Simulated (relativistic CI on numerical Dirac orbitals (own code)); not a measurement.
Radial Dirac CI calculation of Pa II.

Command:

```sh
python run_levels.py task.json out
```

Input:

```
atom Pa  Z=91  charge=1  electrons=90
nucleus A=231  rms_radius_fm=5.6995
hamiltonian dirac-coulomb  breit=off  qed=on  c_scale=1
orbitals kli  potential=per-configuration
slater_scale 1
correlation none
mixing on
grid step=0.0125 r_max=161.8
scf mixing=0.05 start=bare max_iterations=150 tolerance=2e-08 node_fill=0.05
configurations
  [Rn] 5f2 7s2
  [Rn] 5f 6d2 7s
  [Rn] 5f 6d 7s2
end
```

Output:

```
SCF 1: [Rn] 5f2 7s2
 iter      energy (Ha)   residual   last orbital (Ha)
    1    -24065.183196   2.15e+01    -90.25578
    2    -24372.654747   2.06e+01    -83.28971
    3    -25628.304568   2.25e+01     -1.10497
    4    -24873.093890   3.24e+01     -0.36217
    5    -25855.003141   2.00e+01     -1.73045
    6    -25571.457728   2.18e+01     -0.34295
    7    -27135.365017   5.54e+00     -0.36158
    8    -27135.992453   4.82e+00     -0.13293
    9    -27182.406656   3.84e+00     -0.19914
   10    -27145.316057   4.77e+00     -0.22109
   11    -27268.313744   9.81e-01     -1.45244
   12    -27273.413486   4.18e-01     -0.47388
   13    -27273.082726   4.36e-01     -0.39156
   14    -27273.812048   4.16e-01     -0.71183
   15    -27273.806845   2.62e-01     -0.32197
   16    -27273.892592   2.41e-01     -0.58301
   17    -27273.957361   2.02e-01     -0.51133
   18    -27273.950286   2.11e-01     -0.51573
   19    -27274.005493   8.30e-02     -0.44729
   20    -27274.006539   3.01e-02     -0.51458
   21    -27273.999949   8.25e-02     -0.44706
   22    -27274.007102   7.60e-02     -0.44156
   23    -27274.017029   6.19e-02     -0.45954
   24    -27274.011020   8.23e-02     -0.44276
   25    -27274.007500   7.02e-02     -0.46618
   26    -27274.004839   7.32e-02     -0.46430
   27    -27273.991441   3.58e-02     -0.55328
   28    -27273.989927   3.98e-02     -0.56049
   29    -27274.004520   2.20e-02     -0.56508
   30    -27274.014051   2.22e-02     -0.56312
   31    -27274.016065   3.69e-02     -0.55678
   32    -27274.014346   3.24e-02     -0.55156
   33    -27274.016960   1.52e-02     -0.55416
   34    -27274.016851   1.53e-02     -0.55763
   35    -27274.017073   1.28e-02     -0.55927
   36    -27274.015329   5.21e-03     -0.56031
   37    -27274.015093   4.41e-03     -0.56065
   38    -27274.015059   4.32e-03     -0.56100
   39    -27274.014852   1.11e-03     -0.56395
   40    -27274.014826   1.19e-03     -0.56400
   41    -27274.014828   1.16e-03     -0.56394
   42    -27274.014906   9.86e-04     -0.56384
   43    -27274.015094   7.12e-04     -0.56420
   44    -27274.015074   6.84e-04     -0.56422
   45    -27274.014942   4.01e-04     -0.56415
   46    -27274.014942   4.67e-04     -0.56420
   47    -27274.014935   4.30e-04     -0.56413
   48    -27274.014932   4.44e-04     -0.56416
   49    -27274.014931   4.43e-04     -0.56418
   50    -27274.014931   4.43e-04     -0.56417
   51    -27274.015004   4.36e-04     -0.56426
   52    -27274.014990   4.33e-04     -0.56417
   53    -27274.014989   4.00e-04     -0.56417
   54    -27274.014980   1.61e-04     -0.56417
   55    -27274.014935   2.36e-04     -0.56418
   56    -27274.014936   2.05e-04     -0.56415
   57    -27274.014947   1.66e-04     -0.56411
   58    -27274.014970   8.85e-05     -0.56409
      ... 165 steps not shown
SCF 3: [Rn] 5f 6d 7s2
 iter      energy (Ha)   residual   last orbital (Ha)
   49    -27274.008637   9.18e-07     -0.50317
   50    -27274.008637   2.24e-07     -0.50317
   51    -27274.008637   2.35e-07     -0.50317
   52    -27274.008637   2.31e-07     -0.50317
   53    -27274.008637   3.39e-07     -0.50317
   54    -27274.008637   3.77e-07     -0.50317
   55    -27274.008637   3.31e-07     -0.50317
   56    -27274.008637   3.10e-07     -0.50317
   57    -27274.008637   2.79e-07     -0.50317
   58    -27274.008637   4.37e-08     -0.50317
   59    -27274.008637   4.10e-08     -0.50317
   60    -27274.008637   1.20e-08     -0.50317
orbital energies (Ha): 5d3/2 -3.9918  5d5/2 -3.7246  6s -2.1162  6p1/2 -1.4966  6p3/2 -1.1974  5f5/2 -0.5429  5f7/2 -0.5177  7s -0.5641
configuration averages (Ha): Dirac-Coulomb, Breit, QED
  5f2 7s2                     -27274.015006    0.000000   25.347306
  5f 7s 6d2                   -27273.997554    0.000000   25.347264
  5f 7s2 6d                   -27274.008637    0.000000   25.348072
levels: no., configuration, term, J, E (cm-1), weight
   1 5f 7s 6d2              5H*  3                0.0  0.84
   2 5f 7s 6d2              5I*  4             1088.6  0.45
   3 5f 7s 6d2              5H*  4             1641.7  0.46
   4 5f 7s 6d2              5I*  5             2996.2  0.66
   5 5f 7s 6d2              5H*  5             3576.7  0.65
   6 5f 7s2 6d              3H*  4             5127.8  0.51
   7 5f 7s 6d2              5D*  0             5338.0  0.77
   8 5f 7s 6d2              5I*  6             5392.0  0.86
   9 5f 7s 6d2              5D*  1             5865.7  0.72
  10 5f 7s 6d2              3G*  4             6097.5  0.35
  11 5f 7s 6d2              5H*  6             6190.8  0.87
  12 5f 7s 6d2              3G*  3             6489.4  0.45
  13 5f 7s 6d2              5D*  2             7181.4  0.61
  14 5f 7s 6d2              3G*  5             7300.5  0.66
lowest total energy -27248.754778 Ha
end: converged
```

Against the reference input this run has: start potential bare, Breit term off, SCF mixing 0.05. The reference run ends at -27212.658891 Ha with Breit and QED terms.

With so few configurations and no correlation the model can put configurations in the wrong order; the tabulated ground configuration is [Rn] 5f2 7s2. Terms and fine structure of an open d or f shell near neutrality can be off by tens of per cent either way. Levels that differ in their count of f electrons can be misplaced by tens of thousands of cm⁻¹.
